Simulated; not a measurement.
Q: Coherent X-ray form factor from a spherical all-electron density. All-electron calculation, Dirac Kohn-Sham, PBE, spin-unpolarised, spherical densities, point nucleus. Program: a radial shooting solver on a logarithmic mesh with Libxc functionals.

sin(theta)/lambda (1/angstrom)  f0 (electrons)
0.05                                    99.840
0.1                                     96.755
0.15                                    92.519
0.2                                     87.743
0.25                                    82.808
0.3                                     77.971
0.4                                     69.170
0.5                                     61.843
0.6                                     55.851
0.8                                     46.747
1                                       40.137
1.25                                    33.892
1.5                                     28.876
2                                       21.151

The species is in the configuration that NIST lists as its ground one. Which atom or ion scatters so?

A: The nobelium ion No+, [Rn] 5f14 7s1. Extrapolating in s^2 from the first two rows gives f0(0) = 100.9, near the electron count 101; among species with that count, the fall with angle is slower the higher Z, and the table is that of Z = 102; from so few rows the species is fixed only to a neighbour or two.

The calculation behind this took 0.31 s on one thread (processor not recorded).
